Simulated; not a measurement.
Reactions of H9NSi2Sn (`N[SiH]([SiH3])[SnH3]`).

Calculated with an electronic-structure code (gas phase, PBE0-D4/def2-TZVP geometries, no zero-point term in ΔE). CCSD(T)/CBS adds triple-zeta CCSD(T) − MP2 to the extrapolated MP2 energy (def2 sets, frozen cores). This one scheme is used for every species. Functionals use def2-TZVPP. Elements past krypton have def2 core potentials. For Ge, Sn outer-core shells are correlated without core-valence functions, which leaves a few kJ/mol of doubt a bond. Scalar relativity is left out up to krypton. One conformer a species, not always the lowest. Close contacts that the SMILES don't draw, and that count in the energies: Sn···O 2.65 Å in `CC(=O)[O][SnH3]`.

| reaction | CCSD(T)/CBS(def2) (kcal/mol) |
| --- | --- |
| `N[SiH]([SiH3])[SnH3]` + `[OH][GeH]([F])[F]` → `N[SiH2][SnH3]` + `[F][GeH]([F])[O][SiH3]` | -22.5 |
| `N[SiH]([SiH3])[SnH3]` + `OB(O[SiH3])O[SiH3]` → `[SiH3]OB(O[SiH3])O[SiH3]` + `N[SiH2][SnH3]` | -23.7 |
| `N[SiH]([SiH3])[SnH3]` + `OC[SiH2]Cl` → `[SiH3]OC[SiH2]Cl` + `N[SiH2][SnH3]` | -20.0 |
| `N[SiH]([SiH3])[SnH3]` + CH₃SH → `CS[SiH](N)[SiH3]` + `[SnH4]` | ? |
| `N[SiH]([SiH3])[SnH3]` + `FCS` → `FC[S][SnH3]` + `N[SiH2][SiH3]` | -7.2 |
| `N[SiH]([SiH3])[SnH3]` + `[OH][Ge][Cl]` → `[SiH3][O][Ge][Cl]` + `N[SiH2][SnH3]` | ? |
| `N[SiH]([SiH3])[SnH3]` + acetic acid → `CC(=O)[O][SnH3]` + `N[SiH2][SiH3]` | ? |
| `N[SiH]([SiH3])[SnH3]` + NH₃ → `[NH2][SnH3]` + `N[SiH2][SiH3]` | 9.8 |
| `N[SiH]([SiH3])[SnH3]` + `C=C[SiH2]N` → `C=C[SiH2][SnH3]` + `N[SiH](N)[SiH3]` | -2.8 |
| `N[SiH]([SiH3])[SnH3]` + `C=NCS` → `C=NCS[SiH3]` + `N[SiH2][SnH3]` | -13.2 |

Q: Fill in the missing values. (Best estimate.)

A: The calculation gave: `N[SiH]([SiH3])[SnH3]` + CH₃SH → `CS[SiH](N)[SiH3]` + `[SnH4]`: -9.7 kcal/mol; `N[SiH]([SiH3])[SnH3]` + `[OH][Ge][Cl]` → `[SiH3][O][Ge][Cl]` + `N[SiH2][SnH3]`: -22.2 kcal/mol; `N[SiH]([SiH3])[SnH3]` + acetic acid → `CC(=O)[O][SnH3]` + `N[SiH2][SiH3]`: -4.8 kcal/mol.

Largest T1 diagnostic: 0.016, for `CC(=O)[O][SnH3]`.

Wall-clock times of runs on species here (4 to 16 atoms): PBE0-D4/def2-TZVPP single point (25 runs), 0.35 to 7.5 s each on 2 to 4 threads, plus one NVIDIA H100 GPU for 3 of the runs; PBE0-D4/def2-TZVP vibrational analysis (18 runs), 7.5 s to 5.3 min each on 2 to 4 threads, plus one NVIDIA H100 GPU for one of the runs. They ran on various AMD EPYC, Arm Neoverse and Intel Xeon processors (where recorded). Some hosts and some GPUs were shared with other jobs. The program was a development build.
